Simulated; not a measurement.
Effect of the nuclear size on the bohrium ion Bh5+, [Rn] 5f14 6d2. Calculated with a radial shooting solver on a logarithmic mesh with Libxc functionals: Dirac Kohn-Sham, BLYP, spin-unpolarised, spherical densities, finite nucleus; open shells fill j = l - 1/2 first; Fermi nuclear charge, rms radius 5.97 fm. The rms radius is varied about that value; shifts are against it.

rms radius (fm)	total energy shift (eV)	density at nucleus (e/bohr^3)	1s1/2 shift (meV)	2s1/2 shift (meV)	6s1/2 shift (meV)	6p1/2 shift (meV)	6d3/2 shift (meV)	7s1/2 (empty) shift (meV)	7p1/2 (empty) shift (meV)
5.0474	-469	2.578e+07	-171000	-34300	-152	-17.4	3.23	-30.6	-3.74
5.3939	-295	2.441e+07	-108000	-21600	-95.8	-11.0	2.04	-19.2	-2.36
5.9733	0	2.245e+07	0.000	0.000	0.000	0.000	0.000	0.000	0.000
6.2003	117	2.177e+07	42800	8570	38.0	4.37	-0.809	7.63	0.940
7.2396	663	1.916e+07	242000	48400	215	24.9	-4.58	43.1	5.34

Slopes of the eigenvalues against <r^2> in GHz/fm^2, as finite differences over the two radii next to the reference (eigenvalue slopes, not the field-shift constants of lines): 1s1/2 3890000, 2s1/2 780000, 6s1/2 3460, 6p1/2 397, 6d3/2 -73.6, 7s1/2 (empty) 695, 7p1/2 (empty) 85.4.

Time and hardware: 5 timed runs behind this took 0.2 to 0.22 s of wall time each (median 0.2 s), on one thread (processor not recorded).
